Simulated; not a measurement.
**Energy profile**

The step: C₂H₇AlO ([CH3][Al]([CH3])[OH]) + SiH₄ → C₂H₉AlSi ([CH3][Al]([CH3])[SiH3]) + H₂O (still joined by a long Al–O bond); bonds formed: Al1–Si6, O2–H5; bonds broken: H5–Si6; bonds weakened to dative contacts: Al1–O2 (atoms numbered as in the saddle structure below).

```csv
atom,x (Å),y (Å),z (Å)
Al1,-0.1609,0.0179,0.5267
O2,1.3502,0.9283,1.1317
C3,-1.6960,1.1994,0.2847
C4,-0.2160,-1.8244,1.1510
H5,1.4752,0.6761,-0.0704
Si6,1.1666,-0.0354,-1.8143
H7,1.2914,1.8800,1.2635
H8,-2.4890,0.7119,-0.2899
H9,-1.4423,2.1284,-0.2340
H10,-2.1295,1.4740,1.2535
H11,-0.5802,-1.8667,2.1837
H12,-0.8903,-2.4381,0.5467
H13,0.7702,-2.2956,1.1338
H14,1.3321,1.1506,-2.7036
H15,2.2931,-0.9760,-2.0711
H16,-0.0747,-0.7303,-2.2920
```

Electronic energies by CCSD(T) at an estimated basis limit (MP2 extrapolated from triple and quadruple zeta, plus CCSD(T) − MP2 in triple zeta), on PBE0-D4/def2-TZVP structures; C$_{2}$H$_{11}$AlOSi, closed shell; no counterpoise correction. Program: an electronic-structure code. Basis: def2-TZVPP and def2-QZVPP. Cores are frozen in the correlated methods. Extrapolation: Hartree–Fock as exp(−7.88 √X), correlation as X^−2.97.

Give the profile in kJ/mol, counted from the separated reactants. (An estimate is asked for; the value comes from the calculation.)

By the calculation:
```
                                                                                                                                                                  point  kJ/mol
  separated: C$_{2}$H$_{7}$AlO (linked as [CH3][Al]([CH3])[OH]; Al1, O2, C3, C4, H7, H8, H9, H10, H11, H12, H13; singlet) + SiH$_{4}$ (H5, Si6, H14, H15, H16; singlet)     0.0
                                                                                                                                                        start structure   -12.6
                                                                                                                                                                 saddle   141.3
                                                                                                                                                          end structure    59.3
separated: C$_{2}$H$_{9}$AlSi (linked as [CH3][Al]([CH3])[SiH3]; Al1, C3, C4, Si6, H8, H9, H10, H11, H12, H13, H14, H15, H16; singlet) + H$_{2}$O (O2, H5, H7; singlet)   138.9
```

No T1 diagnostic of these runs exceeds 0.012.

For scale, one of the runs: CCSD(T)/def2-TZVPP, 331 basis functions, launched by `dft run in.yaml --threads 8 --pin off --events-out ev --progress --plain --max-ram 19148MiB`. Time: 3.9 min of wall clock on 8 CPU threads of an Arm Neoverse V2; the host was shared. Peak host memory: 14 GiB.
